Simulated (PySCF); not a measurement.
## trans-Hf(NCMe)2Cl4: computed shieldings and shifts

trans-Hf(NCMe)2Cl4, C4H6Cl4HfN2, point group C1.

Bonds: Hf1-N2, Hf1-N8, Hf1-Cl14, Hf1-Cl15, Hf1-Cl16, Hf1-Cl17, N2-C3, C3-C4, N8-C9, C9-C10. C4 carries H5, H6, H7; C10 carries H11, H12, H13.

GIAO calculations in PySCF on the PBE0-D3(BJ)/def2-SVP structure: isolated species, scalar relativity only through the core potential, equivalent atoms averaged; basis pcSseg-1 (def2-TZVP on Hf).

Task: Give the isotropic shieldings (ppm) with B3LYP, PBE0.

Result: 
```csv
atoms,environment,B3LYP,PBE0
Cl14/Cl15/Cl16/Cl17,chlorine bonded to Hf,519,544
N2/N8,"nitrogen bonded to C, Hf",11.3,16.2
C3/C9,"carbon bonded to C, N",52.4,56.4
C4/C10,"carbon bonded to C, 3 H",178.5,183.0
H5/H6/H7/H11/H12/H13,hydrogen on a carbon bonded to C,29.12,29.00
HOMO–LUMO gap (eV),–,4.73,5.21
```

Task: And the chemical shifts, against references computed in the same way?

Result: 
```
               atoms  nucleus, reference  B3LYP   PBE0
 Cl14/Cl15/Cl16/Cl17           ³⁵Cl, HCl    412    399
               N2/N8            ¹⁵N, NH3  252.3  249.5
               C3/C9            ¹³C, TMS  126.8  128.0
              C4/C10            ¹³C, TMS    0.7    1.4
H5/H6/H7/H11/H12/H13             ¹H, TMS   2.26   2.27
```

Task: Which part of the shielding of Cl14/Cl15/Cl16/Cl17 depends on the functional?

Result: Diamagnetic: B3LYP 1151, PBE0 1151 ppm; paramagnetic: B3LYP -633, PBE0 -607 ppm. The diamagnetic part, set mainly by inner electrons, hardly moves; the paramagnetic part goes with low-lying magnetically allowed excitations and carries the spread.

Hf is described by an effective core potential, so it has no shielding of its own here; spin–orbit effects on the atoms bonded to it, which can be large, are absent, and the values of these neighbours are rough. Experimental scales use liquid or dissolved standards, which lie at an offset from isolated NH3 (liquid NH3: subtract about 20 ppm). Unscaled 15N shifts of sp2 nitrogen come out 20 to 40 ppm too high even then.

Wall time of the runs with 17 atoms in the input: B3LYP/pcSseg-1 Hf:def2-TZVP NMR shielding, 3.6 min; PBE0/pcSseg-1 Hf:def2-TZVP NMR shielding, 5.1 min. They ran on one thread of Intel Xeon at 2.5 GHz. This isn't a like-for-like benchmark. The hosts were shared with other jobs.
